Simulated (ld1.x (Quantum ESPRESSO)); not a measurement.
## Ta (Z = 73) PAW: all-electron and pseudo phase curves

```
Element                 : Ta
Generator               : ld1.x (Quantum ESPRESSO) 7.5
Type                    : PAW
Functional              : PBE
Relativity              : scalar-relativistic
Frozen core             : [Xe] 4f14
Valence charge          : 5
Reference configuration : 5d3 6s2 6p0
Partial waves           : 6s (bound): rcut 2.15, rcutus 3.00 bohr; 6s channel at 4.35 Ry: rcut 2.15, rcutus 3.00 bohr; 6p (bound, empty): rcut 3.20, rcutus 3.45 bohr; 6p channel at 2.05 Ry: rcut 3.20, rcutus 3.45 bohr; 5d (bound): rcut 1.40, rcutus 1.90 bohr; 5d channel at 0.55 Ry: rcut 1.40, rcutus 1.90 bohr
Local potential         : all-electron potential smoothed inside 2.20 bohr (lloc = -1)
Core correction         : a·sin(br)/r model core inside 1.80 bohr
Augmentation charge     : PSQ, inside the norm-conserving radii
```

The phase is arctan(r·u′/u) with u = r·R(r), unwrapped; energies in Ry, scanned from -2 to 5 Ry. A pole is an energy at which the radial function vanishes at the test radius. The pseudo phase is shifted by a multiple of π to meet the all-electron one at the reference energy, and phase errors are pseudo minus all-electron; the curves can meet again beyond the range given. Levels narrower than the energy grid can be missing from the lists of poles.

Task: For each channel, where are the poles, and over which energies does the pseudopotential scatter like the atom?

Result:

```
channel  radius (bohr)  reference energy (Ry)  poles, all-electron  poles, pseudo  unbroken range about the reference energy with phases within 0.05 rad  phase error 1 Ry above the reference energy (rad)
      s           3.73                  -0.40           0.21, 4.27     0.21, 4.27                                                              below 1.8                                             -0.002
      p           3.73                  -0.10                 1.08     1.07, 2.70                                                              below 2.5                                             -0.001
      d           3.73                  -0.26          -0.11, 2.70    -0.11, 2.70                                                        the whole range                                             -0.000
```

The ghost test of this file was not conclusive. Its overlap operator is not positive definite in a basis up to 400 Ry (lowest eigenvalue s -0.01), so the file is unfit for use: the generalised eigenproblem breaks down once the basis is large enough, and its test numbers describe a broken file.

Phases in the d channel:

```json
{"E (Ry)": "-2.00", "all-electron": "1.378", "pseudo": "1.378"}
{"E (Ry)": "-1.52", "all-electron": "1.346", "pseudo": "1.346"}
{"E (Ry)": "-1.04", "all-electron": "1.288", "pseudo": "1.288"}
{"E (Ry)": "-0.56", "all-electron": "1.073", "pseudo": "1.073"}
{"E (Ry)": "-0.08", "all-electron": "-1.608", "pseudo": "-1.608"}
{"E (Ry)": "0.40", "all-electron": "-1.898", "pseudo": "-1.898"}
{"E (Ry)": "0.88", "all-electron": "-2.445", "pseudo": "-2.446"}
{"E (Ry)": "1.36", "all-electron": "-4.117", "pseudo": "-4.117"}
{"E (Ry)": "1.84", "all-electron": "-4.528", "pseudo": "-4.528"}
{"E (Ry)": "2.32", "all-electron": "-4.654", "pseudo": "-4.654"}
{"E (Ry)": "2.80", "all-electron": "-4.726", "pseudo": "-4.726"}
{"E (Ry)": "3.28", "all-electron": "-4.785", "pseudo": "-4.786"}
{"E (Ry)": "3.76", "all-electron": "-4.859", "pseudo": "-4.859"}
{"E (Ry)": "4.24", "all-electron": "-5.004", "pseudo": "-5.004"}
{"E (Ry)": "4.72", "all-electron": "-5.706", "pseudo": "-5.709"}
```

Run time: the calculation behind this needed 1.3 s of wall time on one thread (processor not recorded).
